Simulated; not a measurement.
Reactions of GaH7Si2, SMILES `[SiH3][SiH2][GaH2]`.

Program: an electronic-structure code. Geometries: PBE0-D4/def2-TZVP. ΔE: electronic, gas phase. CCSD(T)/CBS is the MP2 limit (def2-TZVPP, def2-QZVPP) plus CCSD(T) − MP2 in def2-TZVPP, frozen cores. This one scheme is used for every species. Double bonds are as drawn, so ΔE can hold a change between cis and trans. def2 core potentials past Kr. For Ga, Se, Sn outer-core shells are correlated without core-valence functions, which leaves a few kJ/mol of doubt a bond. Scalar relativity is left out up to krypton. One conformer a species, not always the lowest. Close contacts that the SMILES don't draw, and that count in the energies: Ga···S 2.69 Å in `C=C(S)[CH2][GaH2]`; Ga···Cl 2.76 Å in `ClC[SiH2][GaH2]`.

```
                                                                         reaction  CCSD(T)/CBS(def2) (kJ/mol)
        `[SiH3][SiH2][GaH2]` + `FC1=C(F)N1` → `FC1=C([SiH3])N1` + `F[SiH2][GaH2]`                           ?
`[SiH3][SiH2][GaH2]` + `C=C(S)C[SeH]` → `C=C(S)[CH2][GaH2]` + `[SiH3][SiH2][SeH]`                           ?
  `[SiH3][SiH2][GaH2]` + `B[C](=C)[SnH3]` → `BC(=C)[SiH2][SiH3]` + `[GaH2][SnH3]`                         -44
                `[SiH3][SiH2][GaH2]` + `BCBF` → `FB[SiH2][SiH3]` + `B[CH2][GaH2]`                          46
        `[SiH3][SiH2][GaH2]` + `C/N=C(\C)O` → `C/C(O)=N\[SiH3]` + `C[SiH2][GaH2]`                        -102
          `[SiH3][SiH2][GaH2]` + ethylmethylamine → `CN[SiH2][GaH2]` + `CC[SiH3]`                         -77
                    `[SiH3][SiH2][GaH2]` + `OCCO` → `OCCO[SiH3]` + `[SiH3][GaH2]`                         -76
                    `[SiH3][SiH2][GaH2]` + `COCS` → `COCS[SiH3]` + `[SiH3][GaH2]`                           ?
        `[SiH3][SiH2][GaH2]` + `[AlH2][SiH3]` → `[AlH2][SiH2][SiH2][GaH2]` + SiH₄                         -15
                  `[SiH3][SiH2][GaH2]` + `FCCCl` → `ClC[SiH2][GaH2]` + `FC[SiH3]`                          10
```

Fill in the missing values. (Estimate.)

The calculation gave: `[SiH3][SiH2][GaH2]` + `FC1=C(F)N1` → `FC1=C([SiH3])N1` + `F[SiH2][GaH2]`: -274.2 kJ/mol; `[SiH3][SiH2][GaH2]` + `C=C(S)C[SeH]` → `C=C(S)[CH2][GaH2]` + `[SiH3][SiH2][SeH]`: -87.8 kJ/mol; `[SiH3][SiH2][GaH2]` + `COCS` → `COCS[SiH3]` + `[SiH3][GaH2]`: -45.0 kJ/mol.

Largest T1 diagnostic: 0.015, for `FB[SiH2][SiH3]`.

Wall-clock times of runs on species here (5 to 14 atoms): PBE0-D4/def2-TZVPP single point (30 runs), 0.45 to 8.5 s each on 2 to 4 threads; MP2/def2-QZVPP single point (25 runs), 6.5 to 75 s each on 2 to 4 threads, plus one NVIDIA H100 GPU for one of the runs; PBE0-D4/def2-TZVP relaxation (30 runs), 2 s to 3.2 min each on 2 to 4 threads, plus one NVIDIA H100 GPU for one of the runs; PBE0-D4/def2-TZVP vibrational analysis (20 runs), 9 s to 3.9 min each on 2 to 4 threads, plus one NVIDIA H100 GPU for one of the runs. They ran on various AMD EPYC, Arm Neoverse and Intel Xeon processors (where recorded). Some hosts and some GPUs were shared, and the program was a development build.
